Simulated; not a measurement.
Energy profile

The step: C₂H₈Si (C[SiH2]C) + HBr → CH₅BrSi ([CH3][SiH2][Br]) + CH₄; bonds formed: Si1–Br7, C2–H6; bonds broken: Si1–C2, H6–Br7 (atoms numbered as in the saddle structure below).

Si1  (-0.365, -0.712, 0.059)
C2  (0.659, 0.627, 1.406)
H3  (-1.670, -1.108, 0.609)
H4  (0.613, -1.727, 0.564)
C5  (-0.014, -0.508, -1.747)
H6  (-0.312, 0.970, 0.734)
Br7  (-1.847, 1.708, -0.245)
H8  (0.620, 1.666, 1.753)
H9  (1.623, 0.469, 0.926)
H10  (0.507, -0.023, 2.266)
H11  (-0.939, -0.331, -2.294)
H12  (0.502, -1.396, -2.123)
H13  (0.624, 0.364, -1.907)
(Å)

Electronic energies by CCSD(T) at an estimated basis limit (MP2 extrapolated from triple and quadruple zeta, plus CCSD(T) − MP2 in triple zeta), on PBE0-D4/def2-TZVP structures; C2H9BrSi, singlet; no counterpoise correction. Computed with an electronic-structure code (basis: def2-TZVPP and def2-QZVPP); correlated methods freeze the cores. Filled d shells of the heavier atoms are correlated. The def2 sets are not built for correlating such inner shells, so the correlated values are less sure here. Extrapolation: Hartree–Fock as exp(−7.88 √X), correlation as X^−2.97.

(1) Give the profile in kcal/mol, counted from the separated reactants. (Judge from chemistry; the value comes from the calculation.)

No T1 diagnostic of these runs exceeds 0.010.

## Answers

(1) Computed:
```
                                                                                                                            point  kcal/mol
separated: C2H8Si (linked as [CH3][SiH2][CH3]; Si1, C2, H3, H4, C5, H8, H9, H10, H11, H12, H13; singlet) + HBr (H6, Br7; singlet)      0.00
                                                                                                                  start structure     -2.35
                                                                                                                           saddle     35.20
                                                                                                                    end structure    -27.19
separated: CH5BrSi (linked as [CH3][SiH2][Br]; Si1, H3, H4, C5, Br7, H11, H12, H13; singlet) + CH4 (C2, H6, H8, H9, H10; singlet)    -25.78
```

For scale, one of the runs: CCSD(T)/def2-TZVPP, 278 basis functions, launched by `dft run in.yaml --threads 8 --pin off --events-out ev --progress --plain --max-ram 19148MiB`. Hardware: 8 CPU threads of an Arm Neoverse V2, shared host. Wall time 3 min; peak host memory 7.8 GiB.
